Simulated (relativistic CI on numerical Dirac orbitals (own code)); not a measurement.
## Calculated levels, Cm53+

Computed by Dirac-Coulomb-Breit CI, separate exchange-only KLI orbitals for each configuration, model QED (radiative potential, 1s self-energy scaled to tabulated hydrogen-like ionisation energies), unscaled Slater integrals (own radial code, finite nucleus).

Configurations in the expansion (outside the closed core [Ar] 3d10): 4s2.4p6.4d7, 4s2.4p6.4d6.4f, 4s2.4p5.4d8, 4s2.4p5.4d7.4f, 4s.4p6.4d8, 4s.4p6.4d7.4f, 4s2.4p6.4d6.5s, 4s2.4p6.4d5.4f.5s, 4s2.4p6.4d6.5p, 4s2.4p5.4d7.5s, 4s2.4p6.4d6.5f, 4p6.4d8.4f, 4s2.4p6.4d5.5s.5p, 4s2.4p6.4d6.6s, 4s.4p6.4d7.5s, 4p6.4d9, 4p5.4d10, 4p5.4d9.4f, 4s2.4p6.4d5.5s2, 4s2.4p6.4d4.4f.5s2, 4s2.4p5.4d5.4f.5s2, 4s.4p6.4d5.4f.5s2, 4p6.4d8.5s, 4p5.4d9.5s, 4p5.4d8.4f.5s, 4p6.4d7.5s2, 4p6.4d6.4f.5s2, 4p5.4d8.5s2, 4p5.4d7.4f.5s2. Double excitations out of closed p, d and f shells are left out; levels of such configurations are missing from the list, as are those of other unlisted configurations, and high levels can miss mixing partners.

The lowest level is 4s2.4p6.4d7 4F_9/2, with 54 % of that term; Hund's rules for 4s2.4p6.4d7 give 4F with J = 9/2, in agreement.

```
No.   Configuration  Term     J   E (eV)   %  Lifetime (s)
  1     4s2.4p6.4d7    4F   9/2    0.000  54              
  2     4s2.4p6.4d7    2P   3/2    7.680  49              
  3     4s2.4p6.4d7    2D   5/2   12.906  52      1.42e-01
  4     4s2.4p6.4d7    4F   7/2   67.841  82      2.39e-07
  5     4s2.4p6.4d7    4F   9/2   71.749  39      4.28e-07
  6     4s2.4p6.4d7    4P   3/2   73.953  37      2.61e-07
  7     4s2.4p6.4d7    4P   5/2   75.138  56      4.51e-07
  8     4s2.4p6.4d7    2P   1/2   75.953  51      3.58e-07
  9     4s2.4p6.4d7    2H  11/2   76.744  99      4.94e-06
 10     4s2.4p6.4d7    2F   7/2   81.273  60      2.03e-06
 11     4s2.4p6.4d7    2F   5/2   83.295  57      1.01e-06
 12     4s2.4p6.4d7    2D   3/2   95.269  88      7.03e-07
 13     4s2.4p6.4d7    4F   5/2  140.121  67      1.33e-07
 14     4s2.4p6.4d7    4P   3/2  142.515  37      1.59e-07
 15     4s2.4p6.4d7    2H   9/2  145.466  55      2.51e-07
 16     4s2.4p6.4d7    4P   1/2  146.082  51      2.09e-07
 17     4s2.4p6.4d7    2G   7/2  146.996  46      2.49e-07
 18     4s2.4p6.4d7    2D   5/2  162.089  65      2.05e-07
 19     4s2.4p6.4d7    2D   3/2  216.806  50      1.00e-07
 20      4d6(3F).4f   4G°   9/2  297.850  22      2.33e-10
 21      4d6(3F).4f   4F°   7/2  301.420  20      2.17e-10
 22      4d6(3F).4f   4H°  11/2  301.753  21      2.98e-08
 23      4d6(3F).4f   4D°   5/2  303.845  20      3.50e-10
 24      4d6(3P).4f   4D°   3/2  304.722  27      1.26e-09
 25      4d6(3P).4f   4D°   1/2  304.748  54      3.66e-10
 26      4d6(1D).4f   2F°   5/2  307.133  23      3.91e-10
 27      4d6(3F).4f   2I°  13/2  307.445  22      1.05e-06
 28      4d6(3F).4f   4P°   3/2  308.175  17      2.47e-10
 29      4d6(3P).4f   2G°   9/2  310.307  22      1.94e-09
 30      4d6(3P).4f   4F°   7/2  312.290  20      1.81e-09
 31     4p5.4d8(3F)   4F°   9/2  321.785  23      1.22e-10
 32      4d6(1S).4f   2F°   5/2  322.467  29      2.35e-10
 33      4d6(3F).4f   2F°   7/2  322.968  26      1.97e-10
 34      4d6(3F).4f   4H°  13/2  323.420  38      4.27e-06
 35      4d6(1G).4f   2P°   1/2  323.950  24      1.00e-10
 36     4p5.4d8(3F)   4G°  11/2  324.300  57      9.12e-11
 37      4d6(3F).4f   4I°  15/2  326.210  43      2.19e-05
 38     4p5.4d8(1D)   2D°   5/2  327.169  36      6.68e-11
 39      4d6(3P).4f   2D°   3/2  328.465  28      2.84e-10
 40      4d6(3P).4f   4F°   9/2  332.550  32      9.08e-11
 41     4p5.4d8(1D)   2F°   7/2  332.927  41      6.79e-11
 42      4d6(3F).4f   4G°  11/2  333.155  26      7.00e-11
 43      4d6(3P).4f   4G°  11/2  339.543  18      2.03e-12
 44     4p5.4d8(1D)   2D°   5/2  341.168  15      1.82e-11
 45     4p5.4d8(3F)   4F°   9/2  341.405  24      2.05e-12
 46      4d6(3F).4f   4D°   3/2  343.262  24      3.34e-12
 47     4p5.4d8(3P)   4D°   7/2  343.304  26      2.34e-12
 48      4d6(1D).4f   2F°   5/2  347.220  21      2.12e-12
 49     4p5.4d8(1D)   2P°   1/2  348.159  20      2.19e-12
 50      4d6(1S).4f   2F°   7/2  348.193  27      7.74e-11
 51      4d6(3P).4f   4F°   7/2  351.416  19      1.99e-12
 52     4p5.4d8(1D)   2P°   3/2  352.236  28      2.72e-12
 53     4p5.4d8(3F)   2D°   5/2  354.605  28      2.21e-12
 54     4p5.4d8(1S)   2P°   3/2  355.040  41      3.31e-12
 55      4d6(5D).4f   6G°   7/2  362.906  30      7.78e-11
 56      4d6(3H).4f   4I°   9/2  364.420  23      2.45e-10
 57      4d6(5D).4f   6F°   5/2  365.325  24      4.83e-11
 58      4d6(5D).4f   6D°   1/2  366.170  43      1.41e-10
 59      4d6(5D).4f   6D°   3/2  366.387  23      4.03e-11
 60      4d6(3G).4f   4I°  11/2  367.296  32      2.32e-10
 61      4d6(3P).4f   4F°   3/2  368.614  33      9.98e-11
 62  4s2.4p6.4d6.4f   4H°   7/2  368.638  22      1.83e-10
 63      4d6(5D).4f   4F°   9/2  368.888  21      3.72e-10
 64      4d6(3G).4f   4I°  13/2  369.909  23      1.36e-09
 65      4d6(1I).4f   2I°  11/2  370.393  25      1.37e-10
 66  4s2.4p6.4d6.4f   4D°   5/2  370.439  22      1.04e-10
 67      4d6(3D).4f   4H°   7/2  372.016  18      1.70e-10
 68      4d6(3H).4f   4K°  15/2  372.252  30      3.00e-06
 69      4d6(3H).4f   2L°  17/2  372.917  35      2.49e-04
 70      4d6(5D).4f   4H°  13/2  373.318  25      4.72e-09
```

Energies count from the lowest computed level; ° marks odd parity; lifetimes are radiative, by E1, M1, E2, M2, E3 decay to levels of this space only; some are left blank where a channel outside the calculation adds to the decay or the decay crosses a small, uncertain gap. Percentages are summed over parent terms; the parents shown are those of the largest component, closed shells are left out there.

The mean weight of the leading LS term, summed over parents, in these 70 levels is 35 %, and that of the leading jj configuration (from the same eigenvectors) 87 %, so jj coupling describes them better and the LS labels are nominal.

At this charge energies of transitions that change n are usually good to better than 1 %, and those within a shell (Δn = 0) to a few per cent.

LS names give the leading component of a level, which can be under half, so a name can repeat, a term be missing and a line seem to break the LS rules.

Run time: the calculation behind this needed 13 s (wall time) on one thread of Intel Xeon Platinum 8488C (Sapphire Rapids). The host was shared with other jobs.
